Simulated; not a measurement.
Exchange energies: the exact (Fock) value of the Kohn-Sham orbitals and density-functional approximations, in hartree. Species: Ir4+ [Xe] 4f14 5d5; Si3+ [Ne] 3s1. Calculated with a radial shooting solver on a logarithmic mesh with Libxc functionals: non-relativistic Kohn-Sham, PBE, spin-polarised, spherical densities, point nucleus. Every spin shell is full or empty, so the densities are truly spherical. Functionals are evaluated on that one density, not self-consistently.

functional,Ir4+,Si3+
exact,-322.669,-19.4788
LDA,-310.28,-17.836
revPBE,-321.99,-19.464
RPBE,-322.10,-19.494
PW91,-322.95,-19.448
OPTX,-328.81,-19.480
WC,-320.75,-19.146
AM05,-310.97,-18.063
EV93,-321.23,-19.777
revTPSS,-319.89,-19.409
SCAN,-322.98,-19.537
Tao-Mo,-320.11,-19.470

Time and hardware: of two timed runs behind this, the shorter took 0.1 s of wall time and the longer 0.28 s, on one thread (processor not recorded).
